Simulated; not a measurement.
Species: Am XCIII. Configuration: [He] 2s1. All-electron calculation, scalar-relativistic Kohn-Sham, PBE, spin-polarised, spherical densities, finite nucleus; open shells are filled with parallel spins first (spin-orbit coupling, left out, can overturn this in heavy ions); Fermi nuclear charge, rms radius 5.9048 fm. Program: a radial shooting solver on a logarithmic mesh with Libxc functionals.

Normalised radial functions P(r) = r R(r), r in bohr:

r,1s down,2s down
0.0008425,2.9639,1.2028
0.001115,3.5410,1.4276
0.001463,4.1737,1.6677
0.001936,4.8886,1.9278
0.002562,5.6426,2.1826
0.003362,6.3680,2.3950
0.004449,7.0352,2.5295
0.005886,7.5186,2.5095
0.007788,7.6904,2.2468
0.01022,7.4379,1.6702
0.01353,6.6667,0.6806
0.0179,5.4040,-0.6935
0.02349,3.8816,-2.2343
0.03108,2.3240,-3.6735
0.04113,1.1047,-4.4749
0.05441,0.3870,-4.2675
0.07142,0.0950,-3.1748
0.0945,0.0133,-1.7222
0.125,0.0009,-0.6312
0.1641,0.0000,-0.1467

1s down: eigenvalue -139024 eV, 0 radial nodes, <r> = 0.0130 bohr, 90 % of the charge inside 0.0241 bohr. 2s down (empty): eigenvalue -35338 eV, 1 radial node at r = 0.0157 bohr, <r> = 0.0526 bohr, 90 % of the charge inside 0.0820 bohr.

The run behind this took 0.09 s on one thread (processor not recorded).
